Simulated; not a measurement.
Gas-phase electronic energies from the program, PBE0-D4/def2-TZVP geometries. CCSD(T)/CBS adds triple-zeta CCSD(T) − MP2 to the extrapolated MP2 energy (def2 sets, frozen cores). This one scheme is used for every species. DFT in def2-TZVPP. HSE06 is defined as in plane-wave codes. Each species was taken in one conformer, which may not be the lowest.

Consider the formal exchange of groups at the Si–Si bond: `NC[SiH2][SiH2]Cl` + `BC` → `CB[SiH2]Cl` + `NC[SiH3]`.

```
             level  ΔE (kJ/mol)
         r2SCAN-D4         17.0
            B2PLYP         15.0
             HSE06         16.9
CCSD(T)/def2-TZVPP         15.5
```

Q: What does CCSD(T)/CBS give? (Estimate.)

A: the program gave: +16.9 kJ/mol. The listed levels differ from it by 0.1, -1.9, 0.0, -1.4 kJ/mol.

Largest T1 diagnostic among the species: 0.010.

Leaving LDA and LC-ωPBE aside and taking each functional with its dispersion term where it has one, the values, not all of them listed here, spread over 4.4 kJ/mol, from B97M-V to HSE06-D4. At CCSD(T), def2-SVP lies −5.5 kJ/mol from the extrapolated value and def2-TZVPP −1.4 kJ/mol.

CCSD(T)/CBS has its own doubt, a few kJ/mol and more with outer-core shells, so smaller differences from it don't rank the levels.

Wall times of runs on species here (7 to 13 atoms): LC-wPBE/def2-TZVPP single point (4 runs), 1.5 to 4.2 s each; PBE0-D4/def2-TZVP vibrational analysis (4 runs), 38 s to 3 min each. They ran on 2 to 4 threads of Arm Neoverse V1 or Arm Neoverse V2 (where recorded). Some hosts were shared, so the times are rough. The program was a development build.
